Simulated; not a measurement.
Values are calculated unless marked as measured or tabulated.
All-electron atom: Es+ in [Rn] 5f11 7s1. Code: a radial shooting solver on a logarithmic mesh with Libxc functionals. Model: scalar-relativistic Kohn-Sham, BLYP, spin-polarised, spherical densities, finite nucleus; open shells are filled with parallel spins first (spin-orbit coupling, left out, can overturn this in heavy ions); Fermi nuclear charge, rms radius 5.85 fm (estimated from 0.836 A^(1/3) + 0.57 fm).

Radial electron density D(r) = 4 pi r^2 rho(r):

```
   r/bohr * D(r) (the largest magnitude, 194, reaches the edge; | marks zero)
 0.001317 |            *
 0.001814 |                 *
 0.002498 |                       *
 0.003413 |                              *
   0.0047 |                                     *
 0.006472 |                                        *
 0.008913 |                                        *
  0.01218 |                                     *
  0.01677 |                                   *
  0.02309 |                                          *
   0.0318 |                                                     *
  0.04344 |                                                      *
  0.05983 |                                             *
  0.08239 |                                                *
   0.1135 |                                                      *
    0.155 |                                       *
   0.2135 |                                    *
    0.294 |                                      *
   0.4048 |                   *
   0.5531 |             *
   0.7616 |           *
    1.049 |      *
    1.444 |   *
    1.973 |*
    2.718 *
    3.742 *
    5.154 *
    7.041 *
    9.696 *
```

D(r) has 4 maxima, at r = 0.00736, 0.0379, 0.107, 0.259 bohr, and minima at 0.0154, 0.0669, 0.186 bohr, inside which lie 1.82, 10.71, 30.16 electrons.

The calculation behind this took 0.49 s of wall time on one thread (processor not recorded).
